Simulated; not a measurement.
[Cr(NO)(CN)5]3- (CrC5N6O³⁻). Charge -3, multiplicity 2. Geometry PBE-D4/def2-SVP; atoms count from 1.

Cartesian coordinates in Å:
```
Cr 0.0009 0.1066 0.1196
N 0.0090 1.2170 1.3631
O 0.0145 2.0230 2.2651
C -0.0098 -1.3118 -1.4697
N -0.0158 -2.1015 -2.3546
C -0.7826 -1.4183 1.3006
N -1.2299 -2.2493 2.0204
C 0.7830 1.4474 -1.2677
N 1.2302 2.2536 -2.0153
C 1.9242 -0.5759 0.5306
N 3.0234 -0.9256 0.8105
C -1.9239 0.6049 -0.4976
N -3.0233 0.9299 -0.8051
```

A multiply charged anion in the gas phase is held together partly by the finite basis. The charge -3 doublet is spin-contaminated (final ⟨S²⟩ up to 1.43, 0.75 for a pure state). The highest occupied level of the charge -3 doublet lies above zero (up to 4.95 eV). The electron is either unbound and held by the finite basis, or the level is raised by self-interaction error.

(1) Estimate the Mulliken populations from the PBE0/def2-SVP orbitals of the program.

(2) Where does the spin sit?

(3) And the Mayer bond orders between heavy atoms (over 0.3)?

Answers

(1) 
```
atom  charge (e)  spin (α − β)  d electrons
 Cr1       -0.35          2.43         4.68
  N2       -0.04         -0.74            –
  O3       -0.40         -0.39            –
  C4       -0.12         -0.09            –
  N5       -0.33          0.03            –
  C6       -0.11         -0.12            –
  N7       -0.33          0.06            –
  C8       -0.11         -0.12            –
  N9       -0.33          0.06            –
 C10       -0.11         -0.12            –
 N11       -0.33          0.06            –
 C12       -0.11         -0.12            –
 N13       -0.33          0.06            –
```
Mulliken values depend strongly on the basis.

(2) Summed by element: Cr 2.43, N -0.47, O -0.39, C -0.58, of 1 unpaired in all. Largest on single atoms: Cr1 2.43, N2 -0.74, O3 -0.39.

(3) Cr1–N2 1.31 (1.67 Å); Cr1–O3 0.33 (2.88 Å); Cr1–C4 0.83 (2.13 Å); Cr1–C6 0.90 (2.08 Å); Cr1–C8 0.90 (2.08 Å); Cr1–C10 0.90 (2.08 Å); Cr1–C12 0.90 (2.08 Å); N2–O3 1.67 (1.21 Å); C4–N5 2.92 (1.19 Å); C6–N7 2.92 (1.19 Å); C8–N9 2.92 (1.19 Å); C10–N11 2.92 (1.19 Å); C12–N13 2.92 (1.19 Å).
